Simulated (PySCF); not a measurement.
Field gradients from PBE0/pcSseg-1 densities (PySCF, non-relativistic) at GFN2-xTB geometries, isolated species, one conformer each; χzz is the principal value of largest magnitude, with Q(14N) = 0.02044 b. GFN2-xTB bond lengths can be off by several hundredths of an ångström, more for odd bonds, and the gradients follow them. A larger basis could move these couplings by a tenth or more.

Task: Rank these 14N sites by the size of the quadrupole coupling, smallest first.
A. N9 (pyridine-type nitrogen) in `[CH3:1][Si:2]([CH3:3])([CH3:4])[n:5]1[cH:6][cH:7][n:8][n:9]1`
B. N4 (pyrrole-type nitrogen) in `[CH3:1][CH:2]([CH3:3])[n:4]1[n:5][cH:6][c:7]([SiH3:8])[n:9]1`
C. N9 (cyano nitrogen) in `[CH3:1]/[N:2]=[CH:3]\[CH2:4][NH:5][CH2:6][SiH2:7][C:8]#[N:9]`
D. N5 (pyrrole-type nitrogen) in `[CH3:1][c:2]1[cH:3][n:4][n:5]([SiH:6]([CH3:7])[CH3:8])[n:9]1`
E. The nitrogen bonded to P and 2 H of `NP1Cc2ccccc2C1`

Result: B (3.087 MHz), D (3.248 MHz), E (4.795 MHz), A (5.101 MHz), C (5.527 MHz).

All sites together:

```tsv
nucleus	site	Vzz (au)	η	χzz (MHz)
14N	the nitrogen bonded to P and 2 H of NP1Cc2ccccc2C1	-0.998	0.05	-4.795
14N	N9 (pyridine-type nitrogen) in [CH3:1][Si:2]([CH3:3])([CH3:4])[n:5]1[cH:6][cH:7][n:8][n:9]1	-1.062	0.57	-5.101
14N	N9 (cyano nitrogen) in [CH3:1]/[N:2]=[CH:3]\[CH2:4][NH:5][CH2:6][SiH2:7][C:8]#[N:9]	-1.151	0.02	-5.527
14N	N5 (pyrrole-type nitrogen) in [CH3:1][c:2]1[cH:3][n:4][n:5]([SiH:6]([CH3:7])[CH3:8])[n:9]1	0.676	0.64	3.248
14N	N4 (pyrrole-type nitrogen) in [CH3:1][CH:2]([CH3:3])[n:4]1[n:5][cH:6][c:7]([SiH3:8])[n:9]1	-0.643	0.64	-3.087
```

Timing: 5 timed runs behind this (PBE0/pcSseg-1 NMR shielding; inputs of 20 atoms) needed 53 s to 1.9 min of wall time each (median 72 s), on one thread of various Arm Neoverse processors (where recorded). Some hosts were shared with other jobs, which can slow a run.
